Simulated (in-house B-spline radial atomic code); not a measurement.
Ionisation energies along the 42-electron series, configuration 1s2 2s2 2p6 3s2 3p6 3d10 4s2 4p6 4d3/2(4) 4d5/2(2), as differences of self-consistent energies. Dirac energy differences include first-order Breit, QED and recoil terms. NIST's values go from ground level to ground level; the uncertainty of those that are theory runs from under 0.1 % in few-electron ions to several per cent in heavy many-electron ones. Computed with a B-spline radial code for spherical atoms: Dirac-Hartree-Fock, jj configuration that fills j = l - 1/2 first, finite nuclei.

A number in brackets counts the electrons of a j subshell.

| ion | configuration after | ionisation energy (eV) | IE/(q+1)² (eV) | -ε less Coulomb ΔSCF (eV) | Breit and QED recoil part (eV) | tabulated value (eV) | computed minus tabulated (eV) |
| --- | --- | --- | --- | --- | --- | --- | --- |
| Ra46+ | [Kr] 4d3/2(4) 4d5/2(1) | 2475.0 | 1.1204 | 1.2756 | -1.2562 | 2477 | -2 |
| Ac47+ | [Kr] 4d3/2(4) 4d5/2(1) | 2569.8 | 1.1154 | 1.2774 | -1.3346 | 2572 | -2 |
| Th48+ | [Kr] 4d3/2(4) 4d5/2(1) | ? | ? | ? | ? | ? | ? |
| Pa49+ | [Kr] 4d3/2(4) 4d5/2(1) | 2764.5 | 1.1058 | 1.2807 | -1.5006 | 2766 | -1 |
| U50+ | [Kr] 4d3/2(4) 4d5/2(1) | 2864.5 | 1.1013 | 1.2823 | -1.5882 | 2867 | -2 |
| Np51+ | [Kr] 4d3/2(4) 4d5/2(1) | 2966.2 | 1.097 | 1.2838 | -1.679 | 2969 | -3 |
| Pu52+ | [Kr] 4d3/2(4) 4d5/2(1) | 3069.7 | 1.0928 | 1.2852 | -1.773 | 3072 | -2 |
| Am53+ | [Kr] 4d3/2(4) 4d5/2(1) | ? | ? | ? | ? | ? | ? |
| Cm54+ | [Kr] 4d3/2(4) 4d5/2(1) | ? | ? | ? | ? | ? | ? |
| Bk55+ | [Kr] 4d3/2(4) 4d5/2(1) | 3390.4 | 1.0811 | 1.2892 | -2.075 | 3393 | -3 |

(1) Fill in the row of Th48+.

(2) Fill in the row of Am53+.

(3) Fill in the row of Cm54+.

Results:

(1) ionisation energy (eV): 2666.3; IE/(q+1)² (eV): 1.1105; -ε less Coulomb ΔSCF (eV): 1.2791; Breit and QED recoil part (eV): -1.4161; tabulated value (eV): 2669; computed minus tabulated (eV): -3.

(2) ionisation energy (eV): 3174.8; IE/(q+1)² (eV): 1.0888; -ε less Coulomb ΔSCF (eV): 1.2866; Breit and QED recoil part (eV): -1.8704; tabulated value (eV): 3178; computed minus tabulated (eV): -3.

(3) ionisation energy (eV): 3281.7; IE/(q+1)² (eV): 1.0849; -ε less Coulomb ΔSCF (eV): 1.2879; Breit and QED recoil part (eV): -1.971; tabulated value (eV): 3284; computed minus tabulated (eV): -2.

Timing: 20 timed runs behind this took 0.37 to 0.96 s of wall time each (median 0.54 s), on one thread (processor not recorded).
